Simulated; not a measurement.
One change: `[NH2][GaH][CH2]Cl` becomes `Cl[CH2][GaH][SeH]`.

PBE0-D4/def2-TZVP geometries, multiplicity 1. Each molecule was computed in one conformer, which needn't be the lowest.

Scalar relativity is left out up to krypton. Spin–orbit coupling is left out; it splits and shifts lone-pair levels of the heavy atoms by tenths of an eV.

```
                                        property  `[NH2][GaH][CH2]Cl`
              LUMO energy (PBE0/def2-TZVPP) / eV                -0.70
           HOMO energy (ωB97M-V/def2-TZVPP) / eV                -9.71
         HOMO–LUMO gap (ωB97M-V/def2-TZVPP) / eV                10.74
           LUMO energy (ωB97M-V/def2-TZVPP) / eV                 1.03
size of the dipole moment (B3LYP/def2-TZVPP) / D                 2.14
             HOMO energy (B3LYP/def2-TZVPP) / eV                -7.18
```

**Question.** Give the same properties after the change, and the shifts. (Estimate.)

**Answer.** The program gave:
```tsv
property	`Cl[CH2][GaH][SeH]`	shift
LUMO energy (PBE0/def2-TZVPP) / eV	-1.41	-0.71
HOMO energy (ωB97M-V/def2-TZVPP) / eV	-9.45	0.26
HOMO–LUMO gap (ωB97M-V/def2-TZVPP) / eV	9.76	-0.98
LUMO energy (ωB97M-V/def2-TZVPP) / eV	0.30	-0.73
size of the dipole moment (B3LYP/def2-TZVPP) / D	1.87	-0.27
HOMO energy (B3LYP/def2-TZVPP) / eV	-7.09	0.09
```

With PBE0 the HOMO rises by 0.09 eV and the LUMO falls by 0.71 eV, so the gap narrows by about 0.80 eV. PBE moves the HOMO by -0.12 eV and ωB97M-V by 0.26 eV. Dipoles are sizes alone; their direction can turn.

B3LYP here is the variant with VWN-RPA as its local correlation; programs differ in this.

Positive LUMOs are unbound, so they and the gaps depend on the basis.

Wall times of runs on species here (8 to 9 atoms): PBE0-D4/def2-TZVPP single point (2 runs), 0.95 to 2.6 s each; B97M-V/def2-TZVPP single point, 2.2 s; wB97M-V/def2-TZVPP single point (2 runs), 3 to 9.5 s each; PBE0-D4/def2-TZVP relaxation (2 runs), 12 to 25 s each; PBE0-D4/def2-TZVP vibrational analysis, 41 s. They ran on 4 threads of AMD EPYC 9R45 or Intel Xeon 6975P-C. The hosts were shared with other jobs. The program was a development build.
